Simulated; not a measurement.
Consider the ligand exchange at a B–Se bond: `B[Se]C=O` + `O[Si](O)(O)O` → `BO[Si](O)(O)O` + `O=C[SeH]`.

Isolated molecules relaxed with PBE0-D4/def2-TZVP; ΔE leaves out vibrations. CBS: MP2 limit from def2 TZ/QZ plus the TZ coupled-cluster correction, frozen cores. This one scheme is used for every species. Functionals use def2-TZVPP. For Se outer-core shells are correlated without core-valence functions, which leaves a few kJ/mol of doubt a bond. Scalar relativity is left out up to krypton. One conformer a species, not always the lowest.

`B[Se]C=O`:

```xyz
7

B    -1.356   -0.377    0.226
Se   -0.455    1.027   -0.681
C     1.365    0.434   -0.264
O     2.340    1.003   -0.621
H    -2.545   -0.386    0.214
H    -0.705   -1.209    0.783
H     1.356   -0.491    0.344
```

`O[Si](O)(O)O`:

Cartesian coordinates in Å:
```
O 1.473 -0.426 -0.555
Si 0.000 0.000 0.000
O -0.241 -0.856 1.367
O -1.256 -0.340 -0.983
O 0.024 1.622 0.171
H 1.725 -1.344 -0.444
H -1.148 -0.943 1.664
H -1.423 0.278 -1.696
H 0.846 2.009 0.476
```

`BO[Si](O)(O)O`:

Cartesian coordinates in Å:
```
B -1.360 -0.730 1.358
O -0.210 -0.845 0.667
Si 0.559 0.170 -0.372
O 0.382 1.739 0.010
O 2.158 -0.082 -0.279
O -0.090 -0.206 -1.821
H -1.710 -1.653 2.038
H -2.013 0.280 1.286
H -0.485 2.127 -0.111
H 2.455 -0.987 -0.180
H 0.313 0.189 -2.596
```

`O=C[SeH]`:

Cartesian coordinates in Å:
```
O -0.646 1.583 0.491
C -0.402 0.501 0.063
Se 1.268 -0.405 0.390
H -1.098 -0.088 -0.560
H 0.878 -1.590 -0.385
```

| species | PBE-D4 energy (Eh) |
| --- | --- |
| `B[Se]C=O` | -2541.06180 |
| `O[Si](O)(O)O` | -592.70641 |
| `BO[Si](O)(O)O` | -618.14010 |
| `O=C[SeH]` | -2515.64042 |

Q: Work out ΔE.

A: ΔE = (-618.14010) + (-2515.64042) − (-2541.06180) − (-592.70641) = -0.01231 Eh = -0.33 eV. CCSD(T)/CBS gives -0.34 eV.

Q: What do rigid-rotor, harmonic-oscillator terms from PBE0-D4/def2-TZVP frequencies (298.15 K, 1 bar) make of the CCSD(T)/CBS value? (An estimate is asked.)

A: the program gave: ΔZPE = -0.06 eV, ΔH = -0.39 eV, ΔS = 17 J/(mol·K), ΔG = -0.45 eV.

Largest T1 diagnostic among the species: 0.016.

At CCSD(T), def2-SVP lies −0.24 eV from the extrapolated value and def2-TZVPP −0.02 eV. From BLYP to BHLYP (50 % exact exchange), in def2-TZVPP and without D4, ΔE moves by −0.03 eV. Leaving LDA and LC-ωPBE aside and taking each functional with its dispersion term where it has one, the values, not all of them listed here, spread over 0.17 eV, from CAM-B3LYP-D4 to PBE-D4.

Wall times of runs on species here (5 to 11 atoms): LC-wPBE/def2-TZVPP single point (4 runs), 2.6 to 4.5 s each; PBE0-D4/def2-TZVPP single point (4 runs), 2.9 to 5 s each; CAM-B3LYP-D4/def2-TZVPP single point (4 runs), 3.4 to 6.5 s each; CCSD(T)/def2-SVP single point (4 runs), 3.1 to 9 s each; PBE0-D4/def2-TZVP relaxation (4 runs), 23 to 77 s each; PBE0-D4/def2-TZVP vibrational analysis (4 runs), 69 s to 4.1 min each. They ran on 2 to 4 threads of Arm Neoverse N1 or Arm Neoverse V1 (where recorded). Some hosts were shared with other jobs. The program was a development build.
